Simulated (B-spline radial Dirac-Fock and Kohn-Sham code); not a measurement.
## Compton profile of Ac⁷⁷⁺

System: the Ac⁷⁷⁺ ion, configuration [Ne] 3s2.

Input of the calculation (task.json; shells as n, l, electrons):

```json
{"items": [{
  "Z": 89,
  "q": 77,
  "cfg": [[1, 0, 2], [2, 0, 2], [2, 1, 6], [3, 0, 2]],
  "A": 227,
  "rrms": 5.6697,
  "do": ["scatter"],
  "s": [0.0, 0.07, 0.08, 0.1, 0.13, 0.16, 0.19, 0.24, 0.3, 0.37, 0.45, 0.56, 0.69, 0.85, 1.06, 1.31, 1.61, 2.0, 2.47, 3.05, 3.77, 4.66, 5.76],
  "pz": [0, 0.1, 0.2, 0.3, 0.4, 0.5, 0.6, 0.8, 1.0, 1.2, 1.4, 1.6, 1.8, 2.0, 2.5, 3.0, 4.0, 5.0, 7.0, 10.0, 15.0, 20.0, 30.0, 40.0, 60.0, 100.0],
  "hv_scatter": [1000, 5000, 10000, 20000, 30000, 50000, 100000, 200000]
}]}
```

Launch: `python xray_run.py task.json out`

The computed values come from a radial atomic solver: the impulse approximation on relativistic Hartree-Fock (Dirac-Fock) wave functions, averaged over the configuration. pz is in atomic units of momentum; subshell profiles are per electron, for a selection of subshells; open shells are spread over both j values by their weights.

| pz | J total | J 1s1/2 | J 2p1/2 | J 2p3/2 | J 3s1/2 |
| --- | --- | --- | --- | --- | --- |
| 0 | 0.2676 | 0.00781 | 0.0133 | 0.0155 | 0.0543 |
| 0.6 | 0.2670 | 0.00781 | 0.0133 | 0.0155 | 0.0541 |
| 0.8 | 0.2665 | 0.00781 | 0.0133 | 0.0155 | 0.0538 |
| 1 | 0.2658 | 0.00781 | 0.0133 | 0.0155 | 0.0535 |
| 1.2 | 0.2650 | 0.00781 | 0.0133 | 0.0155 | 0.0532 |
| 1.4 | 0.2641 | 0.00781 | 0.0133 | 0.0155 | 0.0528 |
| 1.6 | 0.2631 | 0.00781 | 0.0133 | 0.0155 | 0.0523 |
| 1.8 | 0.2619 | 0.00781 | 0.0133 | 0.0155 | 0.0518 |
| 2 | 0.2606 | 0.00780 | 0.0133 | 0.0155 | 0.0512 |
| 2.5 | 0.2568 | 0.00780 | 0.0133 | 0.0155 | 0.0495 |
| 3 | 0.2523 | 0.00779 | 0.0133 | 0.0155 | 0.0475 |
| 4 | 0.2417 | 0.00778 | 0.0133 | 0.0155 | 0.0428 |
| 5 | 0.2295 | 0.00776 | 0.0133 | 0.0155 | 0.0375 |
| 7 | 0.2034 | 0.00770 | 0.0132 | 0.0154 | 0.0265 |
| 10 | 0.1689 | 0.00759 | 0.0131 | 0.0151 | 0.0135 |
| 15 | 0.1342 | 0.00731 | 0.0124 | 0.0140 | 0.00547 |
| 20 | 0.1118 | 0.00696 | 0.0112 | 0.0121 | 0.00503 |
| 30 | 0.06763 | 0.00607 | 0.00786 | 0.00746 | 0.00257 |
| 40 | 0.03806 | 0.00509 | 0.00475 | 0.00386 | 0.000613 |
| 60 | 0.01484 | 0.00329 | 0.00150 | 0.000893 | 0.000172 |
| 100 | 0.003925 | 0.00123 | 0.000188 | 6.56e-05 | 9.37e-05 |

J(0) = 0.2676. The 3s1/2 subshell gives the largest part, 41 %.

Mean momentum ⟨p⟩ by subshell (a.u.): 1s1/2 105, 2s1/2 37.9, 2p1/2 49.0, 2p3/2 40.4, 3s1/2 20.9.
